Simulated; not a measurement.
Species: the hassium ion Hs68+. Configuration: [Kr] 4d4.

Calculated with a radial shooting solver on a logarithmic mesh with Libxc functionals: Dirac Kohn-Sham, LDA (Slater exchange, Perdew-Wang correlation), spin-unpolarised, spherical densities, point nucleus; open shells fill j = l - 1/2 first.

Energy parts (eV):
part                       energy
total                 -1059114.60
kinetic                1519753.92
electron-nucleus      -2744127.88
Hartree                 177610.49
exchange-correlation    -12351.12

Orbitals (lengths in bohr, moments of r in powers of bohr; r(90%) holds 90 % of the orbital's charge):
orbital  occ.  eigenvalue (eV)  r(90%)
1s1/2       2        -178624.4  0.0198
2s1/2       2        -39046.64  0.0692
2p1/2       2        -37934.63  0.0589
2p3/2       4        -29066.92  0.0758
3s1/2       2        -13323.35   0.167
3p1/2       2        -12843.31   0.159
3p3/2       4        -10657.96   0.189
3d3/2       4        -9992.818   0.167
3d5/2       6        -9599.422   0.174
4s1/2       2        -6238.254   0.324
4p1/2       2        -6022.454   0.321
4p3/2       4        -5280.641   0.364
4d3/2       4        -4981.556   0.352
4d5/2       0        -4845.253   0.362
4f5/2       0        -4504.634   0.327
4f7/2       0        -4459.446   0.331
5s1/2       0        -3589.805   0.542
5p1/2       0        -3484.427   0.543
5p3/2       0        -3153.466   0.599

The highest occupied level is 4d3/2 at -4981.6 eV. Summed over all electrons, <r^2> = 1.082 bohr^2, which gives a Langevin (diamagnetic) susceptibility term of -0.857 x 10^-6 cm^3/mol. The density falls to 0.001 e/bohr^3 at r = 0.69 bohr. For comparison, the ionisation energy in NIST's Atomic Spectra Database is 5020 eV (theoretical). In exact Kohn-Sham theory the highest level is minus the ionisation energy, but local and semilocal functionals leave it too shallow, through self-interaction and a potential that decays too fast; potentials with the right tail come closer.

Beside tabulated values, note that spin-unpolarised runs miss the spin-polarisation part of the exchange energy of open shells.

Time and hardware: the run behind this took 0.11 s of wall time on one thread (processor not recorded).
